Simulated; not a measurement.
A set of 12 reactions (atomization), with CCSD(T)/CBS values in kJ/mol:

| reaction | ΔE |
| --- | --- |
| `C=NB(F)Cl` → B• + C• + Cl• + F• + 2 H• + N• | 2927.8 |
| `O=CB(S)Cl` → B• + C• + Cl• + 2 H• + O• + S• | 2696.6 |
| `CC(C)[NH][Sn]([F])([F])[NH]C(C)C` → 6 C• + 2 F• + 16 H• + 2 N• + Sn• | 10368.0 |
| `CC(C)(C)O[Si]Cl` → 4 C• + Cl• + 9 H• + O• + Si• | 6325.2 |
| `C1[SiH2][Te]1` → C• + 4 H• + Si• + Te• | 2219.5 |
| `N[SiH](N)N[SiH3]` → 9 H• + 3 N• + 2 Si• | 4785.2 |
| `[OH][Mg][Cl]` → Cl• + H• + Mg (atom) + O• | 1247.5 |
| `[CH3][Al]([NH2])[NH2]` → Al• + C• + 7 H• + 2 N• | 3904.3 |
| `OP1[SiH2][Se]1` → 3 H• + O• + P• + Se• + Si• | 2158.0 |
| `[GaH2][O][SbH2]` → Ga• + 4 H• + O• + Sb• | 1763.6 |
| `[SiH3][SiH]1CSS1` → C• + 6 H• + 2 S• + 2 Si• | 3521.6 |
| `[SiH3]S[AsH][SiH3]` → As• + 7 H• + S• + 2 Si• | 3086.5 |

Program: an electronic-structure code. Geometries: PBE0-D4/def2-TZVP. ΔE: electronic, gas phase. CCSD(T)/CBS adds triple-zeta CCSD(T) − MP2 to the extrapolated MP2 energy (def2 sets, frozen cores). This one scheme is used for every species, atoms too. Functionals use def2-TZVPP. B3LYP here is the variant with VWN-RPA as its local correlation; programs differ in this. No spin–orbit coupling; open shells (•) take unrestricted orbitals. Spin–orbit coupling would lower the free atoms: a little for Al, B, C, Cl, F, O, S, Si; clearly for Ga, Se; strongly for Sn, Te. def2 core potentials past Kr. For As, Ga, Mg, Sb, Se, Sn, Te outer-core shells are correlated without core-valence functions, so the limit isn't a true one: a few kJ/mol of doubt a bond, and 10 to 20 or more in all where bonds break to atoms. Scalar relativity is left out up to krypton. One conformer a species, not always the lowest. Close contacts that the SMILES don't draw, and that count in the energies: S···Si 2.66 Å in `[SiH3][SiH]1CSS1`.

(1) Give the mean, mean absolute and largest difference (level minus CCSD(T)/CBS, kJ/mol) for: r2SCAN-D4, PBE0-D4, ωB97X-V, ωB97M-V, B2PLYP, PBE, r2SCAN, PBE0, B3LYP, SCS-MP2/def2-TZVPP, CCSD/def2-TZVPP, MP2/def2-QZVPP, SCS-MP2/def2-QZVPP, HF/CBS(def2). (Best estimate.)

The largest T1 diagnostic in the set is 0.018, for Al• (customary mark 0.045).

CCSD(T)/CBS is a level of theory with its own doubt, and the functionals carry their triple-zeta basis error, so these figures describe this set and don't rank the functionals.

## Answers

(1) The calculation gave: 
```csv
level,mean,mean absolute,largest
r2SCAN-D4,-2.1,21.9,49.0
PBE0-D4,-13.1,32.4,-63.3
ωB97X-V,13.1,18.3,40.5
ωB97M-V,3.8,20.7,36.4
B2PLYP,-57.1,57.1,-153.5
PBE,29.4,51.2,123.9
r2SCAN,-8.8,23.3,-57.2
PBE0,-36.2,46.6,-83.9
B3LYP,-53.9,54.8,-150.1
SCS-MP2/def2-TZVPP,-71.2,71.2,-183.0
CCSD/def2-TZVPP,-176.9,176.9,-438.1
MP2/def2-QZVPP,7.3,35.2,74.6
SCS-MP2/def2-QZVPP,5.8,15.2,35.0
HF/CBS(def2),-1082.5,1082.5,-2901.8
```

Wall times of runs on species here (4 to 27 atoms): PBE0-D4/def2-TZVPP single point (12 runs), 0.65 to 17 s each on 2 to 11 threads, plus one NVIDIA H100 GPU for 2 of the runs; wB97X-V/def2-TZVPP single point (12 runs), 1.9 to 32 s each on 2 to 11 threads, plus one NVIDIA H100 GPU for 2 of the runs; CCSD(T)/def2-QZVPP single point, 20 s on 4 threads; PBE0-D4/def2-TZVP vibrational analysis (8 runs), 8.5 s to 5.3 min each on 2 to 4 threads, plus one NVIDIA H100 GPU for one of the runs. They ran on various AMD EPYC, Arm Neoverse and Intel Xeon processors (where recorded). Some hosts and some GPUs were shared, so the times are rough. The program was a development build.
